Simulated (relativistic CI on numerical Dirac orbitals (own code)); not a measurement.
# Calculated levels, Rg LXII

These numbers are calculated, not measured: Dirac-Coulomb-Breit CI, KLI orbitals optimised for each configuration, a model potential for QED, unscaled Slater integrals (own radial code, finite nucleus).

Configurations in the expansion (outside the closed core [Ar] 3d10): 4s²4p⁶4d¹⁰4f⁴, 4s²4p⁶4d⁹4f⁵, 4s²4p⁶4d¹⁰4f³5s, 4s²4p⁵4d¹⁰4f⁵, 4s²4p⁶4d¹⁰4f³5p, 4s²4p⁶4d¹⁰4f²5s², 4s²4p⁶4d⁹4f⁴5s, 4s4p⁶4d¹⁰4f⁵, 4s²4p⁶4d¹⁰4f²5s5p, 4s²4p⁶4d¹⁰4f³5d, 4s²4p⁶4d⁹4f³5s², 4s²4p⁶4d¹⁰4f²5s5d, 4s²4p⁶4d¹⁰4f²5p², 4s²4p⁶4d¹⁰4f³5f, 4s²4p⁶4d¹⁰4f³5g, 4s²4p⁶4d¹⁰4f²5p5d, 4p⁶4d¹⁰4f⁶, 4s²4p⁶4d¹⁰4f³6s, 4s²4p⁵4d¹⁰4f³5s², 4s²4p⁶4d¹⁰4f³6d. Levels of other configurations are missing.

The lowest level is 4s²4p⁶4d¹⁰4f⁴ ³H4, with 41 % of that term; Hund's rules for 4s²4p⁶4d¹⁰4f⁴ give ⁵I with J = 4, of which the calculation keeps J, while another term leads.

| No. | Configuration | Term | J | E (cm⁻¹) | % | Next component (%) | Landé g | Lifetime (s) |
| --- | --- | --- | --- | --- | --- | --- | --- | --- |
| 1 | 4s²4p⁶4d¹⁰4f⁴ | ³H | 4 | 0 | 41 | 33 ⁵I | 0.793 |  |
| 2 | 4s²4p⁶4d¹⁰4f⁴ | ³F | 2 | 61692 | 39 | 17 ³D | 0.849 | 1.58e+01 |
| 3 | 4s²4p⁶4d¹⁰4f⁴ | ³P | 0 | 199440 | 60 | 25 ⁵D |  | 6.52e-02 |
| 4 | 4s²4p⁶4d¹⁰4f⁴ | ⁵I | 5 | 295353 | 64 | 29 ³H | 0.946 | 1.17e-06 |
| 5 | 4s²4p⁶4d¹⁰4f⁴ | ⁵I | 4 | 329268 | 37 | 20 ³F | 0.939 | 1.52e-06 |
| 6 | 4s²4p⁶4d¹⁰4f⁴ | ⁵F | 1 | 346155 | 56 | 36 ³D | 0.280 | 2.39e-06 |
| 7 | 4s²4p⁶4d¹⁰4f⁴ | ³K | 6 | 351032 | 44 | 23 ⁵I | 0.958 | 3.55e-04 |
| 8 | 4s²4p⁶4d¹⁰4f⁴ | ³L | 7 | 357315 | 39 | 33 ³K | 0.972 | 3.35e-01 |
| 9 | 4s²4p⁶4d¹⁰4f⁴ | ³M | 8 | 361618 | 35 | 27 ¹L | 0.984 | 1.84e+00 |
| 10 | 4s²4p⁶4d¹⁰4f⁴ | ³G | 3 | 362361 | 47 | 19 ⁵F | 0.932 | 3.71e-06 |
| 11 | 4s²4p⁶4d¹⁰4f⁴ | ⁵G | 2 | 367227 | 38 | 17 ³D | 0.783 | 2.70e-06 |
| 12 | 4s²4p⁶4d¹⁰4f⁴ | ⁵G | 3 | 376349 | 35 | 34 ³F | 1.072 | 1.16e-06 |
| 13 | 4s²4p⁶4d¹⁰4f⁴ | ³P | 2 | 391526 | 30 | 21 ¹D | 1.266 | 7.45e-06 |
| 14 | 4s²4p⁶4d¹⁰4f⁴ | ³I | 5 | 413863 | 25 | 24 ¹H | 1.033 | 1.71e-05 |
| 15 | 4s²4p⁶4d¹⁰4f⁴ | ³F | 4 | 451933 | 30 | 26 ¹G | 1.094 | 2.55e-05 |
| 16 | 4s²4p⁶4d¹⁰4f⁴ | ⁵D | 1 | 483069 | 56 | 44 ³P | 1.490 | 1.70e-06 |
| 17 | 4s²4p⁶4d¹⁰4f⁴ | ³H | 6 | 512493 | 29 | 25 ¹I | 1.031 | 1.92e-04 |
| 18 | 4s²4p⁶4d¹⁰4f⁴ | ³G | 4 | 513537 | 23 | 21 ³H | 1.056 | 1.98e-05 |
| 19 | 4s²4p⁶4d¹⁰4f⁴ | ³H | 5 | 549317 | 26 | 25 ³G | 1.072 | 2.21e-05 |
| 20 | 4s²4p⁶4d¹⁰4f⁴ | ³F | 3 | 550119 | 28 | 18 ³D | 1.113 | 4.82e-05 |
| 21 | 4s²4p⁶4d¹⁰4f⁴ | ⁵D | 2 | 552263 | 29 | 18 ³P | 1.214 | 1.51e-05 |
| 22 | 4s²4p⁶4d¹⁰4f⁴ | ⁵I | 6 | 622706 | 64 | 22 ³K | 1.020 | 6.50e-07 |
| 23 | 4s²4p⁶4d¹⁰4f⁴ | ⁵I | 7 | 654727 | 45 | 32 ³L | 1.041 | 1.23e-06 |
| 24 | 4s²4p⁶4d¹⁰4f⁴ | ³M | 8 | 667072 | 39 | 34 ³K | 1.050 | 1.35e-06 |
| 25 | 4s²4p⁶4d¹⁰4f⁴ | ³H | 4 | 677032 | 25 | 22 ⁵F | 0.992 | 6.60e-07 |
| 26 | 4s²4p⁶4d¹⁰4f⁴ | ⁵I | 5 | 677998 | 22 | 20 ³G | 1.077 | 8.60e-07 |
| 27 | 4s²4p⁶4d¹⁰4f⁴ | ⁵F | 2 | 687352 | 60 | 32 ¹D | 0.979 | 8.11e-07 |
| 28 | 4s²4p⁶4d¹⁰4f⁴ | ³G | 3 | 691936 | 43 | 27 ⁵F | 0.960 | 8.68e-07 |
| 29 | 4s²4p⁶4d¹⁰4f⁴ | ³P | 1 | 703807 | 62 | 27 ⁵F | 1.000 | 1.22e-06 |
| 30 | 4s²4p⁶4d¹⁰4f⁴ | ³M | 9 | 704690 | 74 | 26 ³L | 1.027 | 1.91e-06 |
| 31 | 4s²4p⁶4d¹⁰4f⁴ | ⁵S | 2 | 706683 | 43 | 21 ¹D | 1.325 | 9.74e-07 |
| 32 | 4s²4p⁶4d¹⁰4f⁴ | ³L | 8 | 711488 | 58 | 35 ¹L | 1.006 | 3.99e-06 |
| 33 | 4s²4p⁶4d¹⁰4f⁴ | ³F | 4 | 718816 | 42 | 20 ⁵F | 1.199 | 1.36e-06 |
| 34 | 4s²4p⁶4d¹⁰4f⁴ | ³P | 0 | 728256 | 89 | 10 ⁵D |  | 3.33e-06 |
| 35 | 4s²4p⁶4d¹⁰4f⁴ | ³I | 6 | 728674 | 43 | 32 ³H | 1.022 | 2.18e-06 |
| 36 | 4s²4p⁶4d¹⁰4f⁴ | ³H | 5 | 730111 | 35 | 29 ³I | 1.025 | 1.81e-06 |
| 37 | 4s²4p⁶4d¹⁰4f⁴ | ³F | 2 | 733152 | 38 | 30 ⁵G | 0.715 | 8.80e-07 |
| 38 | 4s²4p⁶4d¹⁰4f⁴ | ⁵G | 4 | 735292 | 39 | 16 ¹G | 1.088 | 8.57e-07 |
| 39 | 4s²4p⁶4d¹⁰4f⁴ | ³I | 7 | 740778 | 35 | 31 ¹K | 1.028 | 2.93e-06 |
| 40 | 4s²4p⁶4d¹⁰4f⁴ | ³D | 3 | 741983 | 36 | 36 ³F | 1.153 | 1.88e-06 |
| 41 | 4s²4p⁶4d¹⁰4f⁴ | ¹I | 6 | 750518 | 34 | 27 ³H | 1.055 | 2.77e-06 |
| 42 | 4s²4p⁶4d¹⁰4f⁴ | ¹N | 10 | 761619 | 60 | 40 ³M | 1.030 | 7.35e-04 |
| 43 | 4s²4p⁶4d¹⁰4f⁴ | ³H | 4 | 779359 | 40 | 29 ³F | 1.088 | 1.46e-06 |
| 44 | 4s²4p⁶4d¹⁰4f⁴ | ³H | 5 | 784342 | 30 | 22 ³I | 1.051 | 2.31e-06 |
| 45 | 4s²4p⁶4d¹⁰4f⁴ | ³K | 6 | 789415 | 41 | 27 ⁵G | 1.062 | 1.67e-06 |

Energies count from the lowest computed level; lifetimes are radiative, by E1, M1, E2, M2 decay to levels of this space only.

The mean weight of the leading LS term, summed over parents, in these 45 levels is 42 %, and that of the leading jj configuration (from the same eigenvectors) 97 %, so jj coupling describes them better and the LS labels are nominal.

At this charge energies of transitions that change n are usually good to better than 1 %, and those within a shell (Δn = 0) to a few per cent.

LS names give the leading component of a level, which can be under half, so a name can repeat, a term be missing and a line seem to break the LS rules.

Time and hardware: the calculation behind this took 12 s of wall time on one thread (processor not recorded).
